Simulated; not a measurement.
Reaction (formal exchange of groups at the Si–N bond): `C[SiH2]N[SiH3]` + `BC` → `CB[SiH2]C` + `N[SiH3]`

Computed with an electronic-structure code on PBE0-D4/def2-TZVP structures; ΔE is electronic, products minus reactants. CBS: MP2 limit from def2 TZ/QZ plus the TZ coupled-cluster correction, frozen cores. This one scheme is used for every species. DFT in def2-TZVPP. B3LYP here is the variant with VWN-RPA as its local correlation; programs differ in this. One conformer a species, not always the lowest.

`C[SiH2]N[SiH3]`:

Z-matrix (Å, degrees):
```
C
Si 1 1.865
H 1 1.094 2 110.6
H 1 1.093 2 110.9 3 120.2
H 1 1.093 2 111.0 3 -119.6
N 2 1.730 1 112.8 3 179.6
H 2 1.491 1 108.4 3 57.3
H 2 1.487 1 110.4 3 -61.8
Si 6 1.724 2 128.4 1 114.8
H 6 1.011 2 115.9 1 -70.0
H 9 1.489 6 109.9 2 -142.1
H 9 1.491 6 113.5 2 97.9
H 9 1.485 6 108.1 2 -22.2
```

`BC`:

Cartesian coordinates in Å:
```
B -0.801 0.358 0.050
C 0.639 -0.200 -0.052
H -1.259 0.694 1.105
H -1.513 0.404 -0.914
H 1.325 0.140 0.726
H 0.505 -1.284 0.120
H 1.104 -0.112 -1.035
```

`CB[SiH2]C`:

Cartesian coordinates in Å:
```
C -1.582 1.092 -0.537
B -0.099 0.967 -0.980
Si 1.238 -0.312 -0.174
C 0.556 -1.418 1.185
H -2.268 1.402 -1.329
H -1.997 0.245 0.011
H -1.561 1.940 0.172
H 0.301 1.722 -1.826
H 2.398 0.468 0.356
H 1.779 -1.163 -1.279
H -0.270 -2.027 0.811
H 1.324 -2.093 1.569
H 0.182 -0.822 2.021
```

`N[SiH3]`:

Cartesian coordinates in Å:
```
N 0.220 0.647 -0.819
Si -0.217 -0.440 0.440
H 1.079 0.504 -1.325
H 0.029 1.631 -0.715
H -0.081 -1.824 -0.084
H 0.598 -0.356 1.689
H -1.628 -0.162 0.814
```

```
          level  ΔE (kJ/mol)  difference from CCSD(T)/CBS
         PBE-D4         63.7                        -18.4
       B3LYP-D4         81.1                         -1.0
         B2PLYP         83.5                          1.4
            PBE         61.8                        -20.3
  HF/def2-TZVPP         95.9                         13.8
 MP2/def2-TZVPP         89.5                          7.4
CCSD/def2-TZVPP         83.0                          0.9
  HF/def2-QZVPP         97.3                         15.2
 MP2/def2-QZVPP         90.3                          8.2
  MP2/CBS(def2)         90.1                          8.0
    CCSD(T)/CBS         82.1                            0
```

Largest T1 diagnostic among the species: 0.011.

From PBE to PBE0 (25 % exact exchange), in def2-TZVPP and without D4, ΔE moves by +7.2 kJ/mol. The D4 term adds +3.1 kJ/mol with B3LYP and +1.6 kJ/mol with PBE0; it sums over pairs of atoms, weighted by their polarisabilities, and B3LYP, whose exchange is more repulsive, gets the larger term.

CCSD(T)/CBS has its own doubt, a few kJ/mol and more with outer-core shells, so smaller differences from it don't rank the levels.

Wall-clock times of runs on species here (7 to 13 atoms): PBE0-D4/def2-TZVPP single point (4 runs), 0.6 to 2 s each on 2 to 4 threads; PBE-D4/def2-TZVPP single point (4 runs), 0.65 to 1.9 s each on 2 to 4 threads; MP2/def2-QZVPP single point (2 runs), 16 to 17 s each on 4 threads; PBE0-D4/def2-TZVP relaxation (4 runs), 4 to 33 s each on 2 to 4 threads; CCSD(T)/def2-TZVPP single point (4 runs), 3.6 to 78 s each on 2 to 4 threads; PBE0-D4/def2-TZVP vibrational analysis (3 runs), 15 s to 1.8 min each on 2 to 4 threads. They ran on Arm Neoverse V2 or Intel Xeon Platinum 8488C (where recorded). Some hosts were shared with other jobs. The program was a development build.
